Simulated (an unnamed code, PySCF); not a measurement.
Gas-phase reaction (SMILES): N[Si](N)(N)Cl + F (HF) → N[Si](N)(N)F + Cl (HCl); hydrogen fluoride cleaves one Si-Cl bond, a model of a ligand-exchange step.

Geometries: B3LYP-D3(BJ)/def2-TZVP minima from the unnamed code, one conformer each, not searched for the lowest. Correlated levels leave the core frozen unless marked. Spin-orbit coupling is left out. No relativistic terms. CBS(X,Y): correlation extrapolated as X^-3; Hartree-Fock from the larger set. [CCSD(T)-MP2]/basis is that difference in the basis named. Thermal terms are rigid-rotor harmonic-oscillator values from B3LYP-D3(BJ) frequencies (unnamed code or PySCF) at 298.15 K and 1 atm. 1 Eh = 627.5095 kcal/mol.

```csv
species,"E, RI-MP2/CBS(cc-pV(T+d)Z,cc-pV(Q+d)Z)+[CCSD(T)-MP2]/cc-pV(T+d)Z (unnamed code) (Eh)","E, r2SCAN-D4/def2-TZVPD (unnamed code + dftd4) (Eh)",H - E (Eh),G - E (Eh)
N[Si](N)(N)Cl,-916.73908,-917.68344,0.08978,0.04656
F (HF),-100.39237,-100.44728,0.01259,-0.00713
N[Si](N)(N)F,-556.77385,-557.36517,0.09094,0.05192
Cl (HCl),-460.37804,-460.78611,0.01000,-0.01120
```

Task: Work out ΔE and ΔH, ΔG, ΔS and the equilibrium constant at 298.15 K at the first level, then ΔH at the second.

Result: 
1. ΔE = [(-556.77385) + (-460.37804)] - [(-916.73908) + (-100.39237)] = -0.02044 Eh = -12.8 kcal/mol at RI-MP2/CBS(cc-pV(T+d)Z,cc-pV(Q+d)Z)+[CCSD(T)-MP2]/cc-pV(T+d)Z.
2. The terms H - E add up to -0.00143 Eh, so ΔH = (-0.02044 + (-0.00143))×627.5095 = -13.7 kcal/mol.
3. The terms G - E add up to 0.00129 Eh, so ΔG = -12.0 kcal/mol, and ΔS = (-0.00143 - (0.00129))×627509.5/298.15 = -5.7 cal/(mol K).
4. log10 K = -ΔG/(RT ln 10) = 8.8, with RT ln 10 = 1.3642 kcal/mol.
5. At r2SCAN-D4/def2-TZVPD the same steps give ΔE = -12.9 and ΔH = -13.8 kcal/mol, a shift of -0.1 from the first level.
6. These values are not checked against measurement here, since the tables used lack a sound gas-phase enthalpy of formation for at least one species.
